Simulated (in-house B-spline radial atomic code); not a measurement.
Whole-atom quantities along the 78-electron series, configuration [Xe] 4f14 5d10. Computed with an all-electron radial atomic-structure program (B-spline basis): non-relativistic Hartree-Fock, average of the configuration, point nuclei.

This level leaves out relativity, spin-orbit splitting included, which matters for heavy ions.

```tsv
ion	Z	E/Z² (Eh)	Σ<r²> (bohr²)	n(0)/Z³ (bohr⁻³)	Lamb diamagnetic shielding (ppm)	repulsion over attraction
Au+	79	-2.8626	47.541	0.71746	9559.55	0.16019
Hg2+	80	-2.8763	41.896	0.7178	9718.27	0.15943
Tl3+	81	-2.8898	37.72	0.71814	9876.39	0.15861
Pb4+	82	-2.9032	34.415	0.71847	10034.1	0.15773
Bi5+	83	-2.9163	31.69	0.7188	10191.4	0.15682
Po6+	84	?	?	?	?	?
At7+	85	-2.9421	27.39	0.71944	10505.4	0.1549
Rn8+	86	-2.9547	25.646	0.71975	10662	0.15392
Fr9+	87	?	?	?	?	?
Ra10+	88	?	?	?	?	?
Ac11+	89	-2.9914	21.478	0.72066	11131.2	0.1509
Th12+	90	-3.0032	20.352	0.72096	11287.3	0.14988
Pa13+	91	-3.0149	19.327	0.72125	11443.4	0.14886
U14+	92	-3.0264	18.388	0.72153	11599.3	0.14784
Np15+	93	-3.0377	17.526	0.72181	11755.2	0.14682
Pu16+	94	-3.0489	16.731	0.72209	11911.1	0.1458
Am17+	95	-3.0599	15.995	0.72236	12066.8	0.14479
Cm18+	96	-3.0707	15.312	0.72263	12222.5	0.14378
```

**Question.** Fill in the row of Po6+.

**Answer.** E/Z² (Eh): -2.9293; Σ<r²> (bohr²): 29.382; n(0)/Z³ (bohr⁻³): 0.71912; Lamb diamagnetic shielding (ppm): 10348.5; repulsion over attraction: 0.15587.

**Question.** Fill in the row of Fr9+.

**Answer.** E/Z² (Eh): -2.9671; Σ<r²> (bohr²): 24.101; n(0)/Z³ (bohr⁻³): 0.72006; Lamb diamagnetic shielding (ppm): 10818.5; repulsion over attraction: 0.15292.

**Question.** Fill in the row of Ra10+.

**Answer.** E/Z² (Eh): -2.9793; Σ<r²> (bohr²): 22.72; n(0)/Z³ (bohr⁻³): 0.72036; Lamb diamagnetic shielding (ppm): 10974.9; repulsion over attraction: 0.15192.

**Question.** With what power of Z does the column «Σ<r²> (bohr²)» change over this range?

**Answer.** A fit of the logarithm of its size against log Z from Z = 79 to 96 has slope -5.57. Unscreened non-relativistic hydrogenic orbitals would give -2.

Run times: 18 timed runs behind this needed 0.06 to 0.12 s of wall time each (median 0.095 s), on one thread (processor not recorded).
